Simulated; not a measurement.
Values are calculated unless marked as measured or tabulated.
Lu I, 71 electrons, occupied as [Xe] 4f14 5d1 6s2.

Code: a radial shooting solver on a logarithmic mesh with Libxc functionals. Model: scalar-relativistic Kohn-Sham, XLYP, spin-polarised, spherical densities, finite nucleus; open shells are filled with parallel spins first (spin-orbit coupling, left out, can overturn this in heavy ions); Fermi nuclear charge, rms radius 5.37 fm.

Energy parts (hartree):
total: -14563.2620
kinetic: 15909.0348
electron-nucleus: -35882.1487
Hartree: 5711.7447
exchange-correlation: -301.8928

Orbitals (lengths in bohr, moments of r in powers of bohr):
orbital  occ.  eigenvalue (hartree)   <1/r>
1s down     1             -2323.894   82.19
1s up       1             -2323.894   82.19
2s up       1             -395.6007   19.18
2s down     1             -395.5999   19.18
2p up       3             -348.0982   17.56
2p down     3             -348.0976   17.56
3s down     1             -89.63939   7.091
3s up       1             -89.63933   7.091
3p down     3             -75.37978   6.589
3p up       3             -75.37975   6.589
3d up       5             -58.24012   6.237
3d down     5             -58.23984   6.237
4s up       1             -17.83023   3.001
4s down     1             -17.83000   3.001
4p up       3             -13.14992   2.735
4p down     3             -13.14973   2.735
4d up       5              -7.04112   2.420
4d down     5              -7.04079   2.421
5s up       1              -2.23748   1.133
5s down     1              -2.22925   1.135
5p up       3              -1.15996  0.9346
5p down     3              -1.14819  0.9370
4f up       7              -0.34423   1.825
4f down     7              -0.34200   1.828
6s up       1              -0.17188  0.3491
6s down     1              -0.16019  0.3432
5d up       1              -0.06604  0.4735
5d down     0              -0.05226  0.4616
6p up       0              -0.04815  0.2288
6p down     0              -0.04279  0.2200

The highest occupied level is 5d up at -1.797 eV. Spin moment in Bohr magnetons: 1. For comparison, the ionisation energy in NIST's Atomic Spectra Database is 5.426 eV (measured). In exact Kohn-Sham theory the highest level is minus the ionisation energy, but local and semilocal functionals leave it too shallow, through self-interaction and a potential that decays too fast; potentials with the right tail come closer. The spin density at the nucleus is -0.172 e/bohr^3 (1s 0.003, 2s -0.117, 3s 0.070, 4s 0.109, 5s -2.397, 6s 2.158). The electron density at the nucleus is 1.178e+06 e/bohr^3 (large components only). The density falls to 0.001 e/bohr^3 at r = 5.05 bohr.

Time and hardware: the calculation behind this needed 0.37 s (wall time) on one thread (processor not recorded).
